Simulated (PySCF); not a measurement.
CH4O, charge +1, doublet, geometry from GFN2-xTB (a state made from the parent by changing its charge; the spin is typed, not shown lowest); PBE0/def2-SVP, IEF-PCM(water) (PySCF).

A correct input:

PySCF was given this input:
```python
from pyscf import gto, scf, dft, solvent

mol = gto.Mole()
mol.atom = '''
    C    -0.08203668    0.60493218    0.11482401
    O     0.06067739   -0.68366516   -0.17494028
    H    -1.18198643    0.86214509    0.11391237
    H     0.62482878   -1.22970011    0.41246267
    H     0.43910736    0.99198948    0.99712096
    H     0.12485126    1.21529375   -0.81291782
'''
mol.basis = 'def2-svp'
mol.charge = 1
mol.spin = 1
mol.verbose = 4
mol.build()

mf = dft.UKS(mol)
mf.xc = 'pbe0'
mf = mf.PCM()
mf.with_solvent.method = 'IEF-PCM'
mf.with_solvent.eps = 78.3553
mf.kernel()
```

It converges to -115.23461 Eh.

Edit:
```diff
 mf.with_solvent.method = 'IEF-PCM'
-mf.with_solvent.eps = 78.3553
+mf.with_solvent.eps = 1.78
 mf.kernel()
```

What happens when this is run?

The optical dielectric constant of water was typed for the static one. The run ends without an error, but with the wrong result: -115.16807 Eh against -115.23461 Eh for the correct input (41.75 kcal/mol).

Edit:
```diff
 mf = mf.PCM()
-mf.with_solvent.method = 'IEF-PCM'
+mf.with_solvent.method = 'IEFPCM-SMD'
 mf.with_solvent.eps = 78.3553
```

Predict the outcome of the edited job.

The model's name is misspelt. The program stops before any SCF cycle: `RuntimeError: Unknown implicit solvent model: IEFPCM-SMD`.

Edit:
```diff
 mf.with_solvent.method = 'IEF-PCM'
-mf.with_solvent.eps = 78.3553
+mf.with_solvent.eps = 'water'
 mf.kernel()
```

Predict the outcome of the edited job.

Eps was given the solvent's name. The program stops before any SCF cycle: `TypeError: unsupported operand type(s) for -: 'str' and 'float'`.
